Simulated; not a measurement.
The numbers below are computed, except where a source is named.
Cf+, configuration [Rn] 5f10 7s0.5 7p0.5 (fractional occupations, a model configuration). Code: a radial shooting solver on a logarithmic mesh with Libxc functionals. Model: Dirac Kohn-Sham, PBE, spin-unpolarised, spherical densities, point nucleus; open shells fill j = l - 1/2 first.

Normalised radial functions P(r) = r R(r) (large component), r in bohr:

```
   r/bohr * 6s1/2, o 6p3/2, + 7p3/2 (the largest magnitude, 1.06, reaches the edge; | marks zero, & curves that meet)
 0.002663                             &  *
  0.00315                             &   *
 0.003697                             &   *
 0.004373                             +o  *
 0.005132                             +o  *
 0.006071                             +o *
 0.007181                             +o *
 0.008427                             +o *
 0.009969                             |+&
   0.0117                             |&o
  0.01384                             *+ o
  0.01637                            *|+ o
  0.01921                          *  |+  o
  0.02273                         *   |+  o
  0.02667                        *    |+  o
  0.03155                        *    |+  o
  0.03732                        *    |+  o
  0.04379                         *   |+ o
   0.0518                           * +o
  0.06079                            o+*
  0.07191                          o +|   *
  0.08507                        o   +|      *
  0.09983                       o   + |       *
   0.1181                        o  + |     *
   0.1397                          o +| *
   0.1639                         *   &
   0.1939                    *        |+   o
   0.2276                   *         | +    o
   0.2692                     *       | +     o
   0.3185                            *|+   o
   0.3737                            o+       *
   0.4421                      o    + |             *
   0.5188                  o       +  |             *
   0.6137                  o       +  |       *
    0.726                       o * + |
   0.8519              *              |+o
    1.008     *                       |   +       o
    1.183  *                          |    +             o
    1.399    *                        |     +               o
    1.655          *                  |   +                 o
    1.942                *            | +                o
    2.297                      *    + |              o
    2.696                       + *   |         o
    3.189                    +       *|     o
    3.772                 +           *  o
    4.427                +            *o
    5.237                 +           &
    6.146                   +         &
     7.27                     +       &
      8.6                        +    &
    10.09                          +  &
    11.94                            +&
    14.01                             &
    16.57                             &
```

6s1/2: eigenvalue -63.071 eV, 5 radial nodes at r = 0.0136, 0.0571, 0.147, 0.322, 0.689 bohr, <r> = 1.31 bohr, 90 % of the charge inside 1.86 bohr. 6p3/2: eigenvalue -28.347 eV, 4 radial nodes at r = 0.0576, 0.161, 0.365, 0.817 bohr, <r> = 1.73 bohr, 90 % of the charge inside 2.53 bohr. 7p3/2 (empty): eigenvalue -5.177 eV, 5 radial nodes at r = 0.0575, 0.161, 0.364, 0.802, 2.11 bohr, <r> = 5.17 bohr, 90 % of the charge inside 7.50 bohr.

Time and hardware: the calculation behind this took 0.24 s (wall time) on one thread (processor not recorded).
